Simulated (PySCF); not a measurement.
Computed XPS line lists of a few unrelated compounds.

Theory: PySCF, delta-SCF UKS SCAN, pcX-2 on the ionised atom, pcseg-1 elsewhere, spin-free X2C. Geometries: PBE0-D3(BJ)/def2-SVP; isolated species, one conformer each.

Line lists (1s up to Mg, 2p3/2 beyond, nothing for Br or Ge; areas count atoms within a level, one atom standing for each set equivalent by bonding):
1. C 1s: 290.33 (area 1), 290.52 (area 1), 292.06 (area 1) eV; O 1s: 537.28 eV; P 2p3/2: 136.35 eV
2. C 1s: 295.50 (area 1), 299.06 (area 1) eV; F 1s: 694.10 (area 1), 694.69 (area 3) eV
3. C 1s: 298.73 (area 2), 301.14 (area 1) eV; O 1s: 547.60 eV; F 1s: 699.02 eV

Structures:
A. `C=CC[O][GeH2][PH2]`
B. `F[C@H](Br)C(F)(F)F`
C. `C[O+](C)CF`

Task: Match each list to its structure.

Result: 
- 1 = A: no other candidate has this set of levels. C 1s: 290.33 terminal =CH2 carbon, 290.52 alkene CH carbon, 292.06 sp3 carbon bound to oxygen; O 1s: 537.28 oxygen bonded to C and Ge; P 2p3/2: 136.35 three-coordinate phosphorus.
- 2 = B: no other candidate has this set of levels. C 1s: 295.50 sp3 C–F carbon, 299.06 CF3 carbon; F 1s: 694.10 alkyl fluorine, 694.69 fluorine of a CF3 group (×3).
- 3 = C: no other candidate has this set of levels. C 1s: 298.73 O-methyl carbon (×2), 301.14 sp3 C–F carbon; O 1s: 547.60 oxonium oxygen; F 1s: 699.02 alkyl fluorine.

The 2p values aren't plain energy differences: one relaxed spin-free 2p hole is combined with a matrix within the shell (ground-state 2p orbital-energy differences and spin–orbit coupling). 2p3/2, the mean of its two sublevels, lies a third of the splitting below the shell's mean and 2p1/2 two thirds above it; the statistical areas are 2:1.

Time and hardware: 3 timed runs behind this (inputs of 8 to 15 atoms) took 16 to 72 s of wall time each, on one thread of Intel Xeon 6975P-C (where recorded). Some hosts were shared with other jobs.
